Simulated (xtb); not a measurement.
Ag$_{2}$ (SMILES [Ag][Ag]), singlet, from a rough starting geometry (GFN-xTB shapes and energies of metal compounds can be far from the true ones).

Input for xtb:
```
$ xtb mol.xyz --gfn 2 --opt vtight --json

# file mol.xyz
2

Ag    -0.04000016    -0.03900801    -1.27788607
Ag    -0.05076197     0.01293627     1.30091207
```

Q: Give the HOMO-LUMO gap at the level xtb with GFN2-xTB.

A: 2.38 eV

Q: Give the total energy at the end of the optimisation at the level GFN2-xTB.

A: -7.828664 Ha
